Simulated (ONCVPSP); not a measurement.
# BLYP ONCV dataset for boron, scalar-relativistic all-electron reference.

The input file (ONCVPSP 4.0.1):

```
# ATOM AND REFERENCE CONFIGURATION
# atsym  z   nc   nv     iexc    psfile
  B 5.00    1    1  -106131      upf
#
#   n    l    f
    1    0    2.00
    2    0    1.00
#
# PSEUDOPOTENTIAL AND OPTIMIZATION
# lmax
    1
#
#   l,   rc,      ep,       ncon, nbas, qcut
    0    1.50    0.00    4    8    5.40
    1    1.15    0.38    3    7    8.20
#
# LOCAL POTENTIAL
# lloc, lpopt,  rc(5),   dvloc0
    4    5    1.05    2.00
#
# VANDERBILT-KLEINMAN-BYLANDER PROJECTORs
# l, nproj, debl
    0    2    4.00
    1    2    0.50
#
# MODEL CORE CHARGE
# icmod, fcfact, rcfact
    0    0.00    0.00
#
# LOG DERIVATIVE ANALYSIS
# epsh1, epsh2, depsh
   -3.00    5.00    0.02
#
# OUTPUT GRID
# rlmax, drl
    6.00    0.01
#
# TEST CONFIGURATIONS
# ncnf
    4
# nvcnf
#   n    l    f
    2
    2    0    2.00
    2    1    1.00
#
    1
    2    0    2.00
#
    2
    2    0    2.00
    2    1    0.50
#
    2
    2    0    1.00
    2    1    2.00
#
```

Command:

```bash
oncvpsp.x < B.dat > B.out
```

The program printed (shortened: citation, most of the input echo, consistency checks and plot data are left out):

```
ONCVPSP  (Optimized Norm-Conservinng Vanderbilt PSeudopotential)
scalar-relativistic version 4.0.1

#   n    l    f        energy (Ha)
    1    0    2.00    -7.7799276E+00
    2    0    1.00    -1.1561236E+00

Reference configufation results
  iterations    21
  all-electron total energy (Ha)   -2.34127629D+01

Begin loop to  construct optimized pseudo wave functions
and semi-local pseudopoentials for all angular momenta

   Wellstate for l =  0  n =  5
     eigenvalue =   2.8439
     asymptotic potential =   3.3439
     half-point radius =  3.3903

Calculating optimized projector #   1

 for l=   0

    Fraction of norm inside rc  0.468613
    Optimizing pswf for qcut=   5.40 a_B^-1,  ecut=  14.55 Ha
    Residual kinetic energy error=  1.90D-04 Ha

    Energy error per electron        Cutoff
         Ha          eV             Ha
         0.01000     0.27211        7.61
         0.00100     0.02721       11.77
         0.00010     0.00272       20.97
         0.00001     0.00027       70.37

Calculating optimized projector #   2

 for l=   0

    Fraction of norm inside rc  0.051512
    Optimizing pswf for qcut=   5.40 a_B^-1,  ecut=  14.55 Ha
    Residual kinetic energy error=  1.12D-03 Ha

    Energy error per electron        Cutoff
         Ha          eV             Ha
         0.01000     0.27211       10.50
         0.00100     0.02721       14.82
         0.00010     0.00272       42.85
         0.00001     0.00027       92.52

WARNING wellstate: moderately localized bound state found for n= 2 l=  1
WARNING scattering state with energy  0.05000000
WARNING will be used for the first projector

   Wellstate for l =  1  n =  3
     eigenvalue =   0.0500
     asymptotic potential =   0.5500
     half-point radius =  2.6725

   Wellstate for l =  1  n =  4
     eigenvalue =   0.5500
     asymptotic potential =   1.0500
     half-point radius =  4.3903

Calculating optimized projector #   1

 for l=   1

    Fraction of norm inside rc  0.114779
    Optimizing pswf for qcut=   8.19 a_B^-1,  ecut=  33.54 Ha
    Residual kinetic energy error=  4.03D-05 Ha

    Energy error per electron        Cutoff
         Ha          eV             Ha
         0.01000     0.27211       15.33
         0.00100     0.02721       23.69
         0.00010     0.00272       30.64
         0.00001     0.00027       82.31

Calculating optimized projector #   2

 for l=   1

    Fraction of norm inside rc  0.072944
    Optimizing pswf for qcut=   8.19 a_B^-1,  ecut=  33.54 Ha
    Residual kinetic energy error=  3.65D-05 Ha

    Energy error per electron        Cutoff
         Ha          eV             Ha
         0.01000     0.27211       14.87
         0.00100     0.02721       23.62
         0.00010     0.00272       30.69
         0.00001     0.00027       49.72

Construct Vanderbilt / Kleinmman-Bylander projectors

B matrix Hermiticity error, ll=   0
   1   2    1.1231E-04

  Orthonormal projector coefficients  5.3768E+00  8.6169E-01

B matrix Hermiticity error, ll=   1
   1   2    9.0651E-06

  Orthonormal projector coefficients -4.5077E+00 -1.7118E+00

Pseudoatom total energy   -1.365052

Diagnostic tests using Vanderbilt-Kleinman-Bylander pseudopotentials
  1 or more projectors used as specified by nproj input data

   l    rcore       rmatch      e in        delta e   norm test  slope test

   0   1.5062212   1.5519534  -1.1561236  -0.0000043   1.0000214   1.0000442
   0   1.5062212   1.5519534   2.8438764   0.0000472   1.0001544   1.0001544

   1   1.1507464   1.1856856   0.0500000  -0.0000804   1.0000796   1.0000796
   1   1.1507464   1.1856856   0.5500000  -0.0000680   1.0000929   1.0000929

 Testing for bound ghosts
   n   l    E NL Schr. Eq   E Basis Diag.   E Cutoff

   1   0       -1.156128       -1.152569    115.04

   2   1       -0.939433       -0.900290    168.16

 Testing for highly-localized positive-energy ghosts
       l    <radius>/rc     E Basis Diag.   E Cutoff

Test configuration 0

   n   l     f        eae           eps        diff
   1   0  2.0000   -7.77992760
   2   0  1.0000   -1.15612355   -1.15612782   -4.27D-06

    Total energies and differences
      AE_ref= -2.34127629D+01  AE_tst= -2.34127629D+01  dif=  0.00D+00
      PS_ref= -1.36505174D+00  PS_tst= -1.36505174D+00  dif= -2.22D-16
      PSP excitation error=  2.22D-16

Test configuration 1

   n   l     f        eae           eps        diff
   1   0  2.0000   -6.65378498
   2   0  2.0000   -0.34182388   -0.34154467    2.79D-04
   2   1  1.0000   -0.12997583   -0.13240768   -2.43D-03

    Total energies and differences
      AE_ref= -2.34127629D+01  AE_tst= -2.46446934D+01  dif= -1.23D+00
      PS_ref= -1.36505174D+00  PS_tst= -2.60328849D+00  dif= -1.24D+00
      PSP excitation error=  6.31D-03

Test configuration 2

   n   l     f        eae           eps        diff
   1   0  2.0000   -7.13521103
   2   0  2.0000   -0.71307659   -0.71598567   -2.91D-03

    Total energies and differences
      AE_ref= -2.34127629D+01  AE_tst= -2.43443568D+01  dif= -9.32D-01
      PS_ref= -1.36505174D+00  PS_tst= -2.29885658D+00  dif= -9.34D-01
      PSP excitation error=  2.21D-03

Test configuration 3

   n   l     f        eae           eps        diff
   1   0  2.0000   -6.86952544
   2   0  2.0000   -0.51444458   -0.51609710   -1.65D-03
   2   1  0.5000   -0.29540379   -0.29979733   -4.39D-03

    Total energies and differences
      AE_ref= -2.34127629D+01  AE_tst= -2.45397064D+01  dif= -1.13D+00
      PS_ref= -1.36505174D+00  PS_tst= -2.49656671D+00  dif= -1.13D+00
      PSP excitation error=  4.57D-03

Test configuration 4

   n   l     f        eae           eps        diff
   1   0  2.0000   -6.69312877
   2   0  1.0000   -0.35888434   -0.35593849    2.95D-03
   2   1  2.0000   -0.14573194   -0.14733040   -1.60D-03

    Total energies and differences
      AE_ref= -2.34127629D+01  AE_tst= -2.44321642D+01  dif= -1.02D+00
      PS_ref= -1.36505174D+00  PS_tst= -2.39442555D+00  dif= -1.03D+00
      PSP excitation error=  9.97D-03
```

The run took about 2.1 s on one core of a shared server CPU.
